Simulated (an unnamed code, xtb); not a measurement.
One start relaxed at several levels (xtb for GFN2-xTB, else the unnamed code in def2-TZVP; the unnamed code runs restricted): AlGaBr2, start arrangement: linear.

```xyz
4

Al    -0.3762    -0.7975    -0.8395
Ga     0.3747     0.7943     0.8360
Br    -1.1210    -2.3762    -2.5012
Br     1.1225     2.3795     2.5046
```
Charge 0, spin multiplicity 1.

Bonds are judged by distance (1.2 times the sum of covalent radii, 1.32 for bridging hydrogen, 1.5 where pieces are held stiffly; atoms across a flat four-ring of two O, N, S or halogen bridges, and doubly bridged s-block atoms, are not joined).

```csv
level,first stationary point,lowering from it (kcal/mol),final structure,point group,Al–Br bonds (Å),Br–Ga bonds (Å),lowest mode (cm⁻¹),"rough cost (core-s, shared machine)"
GFN2-xTB,very flat minimum (lowest mode 1i cm⁻¹),0.0,complex of AlBr + BrGa (closest contact Al···Ga 3.2 Å),C∞v,2.288,2.422,1i,-
B3LYP (VWN5)-D3(BJ),not tested (no Hessian),0.0,separated AlBr + BrGa (closest contact Al···Ga 4.4 Å),C∞v,2.334,2.402,-,300
```

GFN2-xTB: Another start of this set ends 4.93 kcal/mol lower at this level (planar, 4 bonds (1 Al with 3 neighbours, 1 Br with 1 neighbour, 1 Br with 2 neighbours, 1 Ga with 2 neighbours); Cs).
B3LYP (VWN5)-D3(BJ): Another start of this set ends 12.8 kcal/mol lower at this level ([Al]1<-[Br][Ga]<-[Br]1; C2v).
B3LYP (VWN5)-D3(BJ): Distances between the pieces and their soft modes are only loosely converged.
